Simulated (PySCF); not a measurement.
CF$_{3}$, charge +1, singlet, at a GFN2-xTB geometry (a state made from the parent by changing its charge). Base run: CCSD(T)/STO-3G (PySCF).

Here is a job for PySCF.
```python
from pyscf import gto, scf, cc

mol = gto.Mole()
mol.atom = '''
    F    -0.60879721    1.07665952    0.03086995
    C    -0.00000000    0.00000000    0.00000000
    F    -0.62832655   -1.06492312   -0.04390022
    F     1.23712376   -0.01173641    0.01303027
'''
mol.basis = 'sto-3g'
mol.charge = 1
mol.verbose = 4
mol.build()

mf = scf.RHF(mol)
mf.kernel()

mycc = cc.CCSD(mf)
mycc.kernel()
et = mycc.ccsd_t()
print('E(CCSD(T)) = %.10f' % (mycc.e_tot + et))
```

The base run was repeated with changes; each row names its change, and settings that it needs were set with it.

```
change              ΔE vs base (mEh)  MP2 correlation (Eh)  CC correlation without the perturbative part (Eh)  basis functions
------------------  ----------------  --------------------  -------------------------------------------------  ---------------
base                           0.000              -0.14115                                           -0.15617               20
method = ccsd                 12.680              -0.14115                                           -0.15617               20
cc.diis_space = 3              0.000              -0.14115                                           -0.15617               20
frozen = 3                     0.110              -0.14100                                           -0.15607               20
cc.conv_tol = 1e-5             0.000              -0.14115                                           -0.15617               20
frozen = 5                    13.035              -0.12992                                           -0.14369               20
cart = on                      0.000              -0.14115                                           -0.15617               20
cc.diis_space = 10             0.000              -0.14115                                           -0.15617               20
method = cisd                 17.702                     -                                                  -               20
cc.conv_tol = 1e-9             0.000              -0.14115                                           -0.15617               20
```
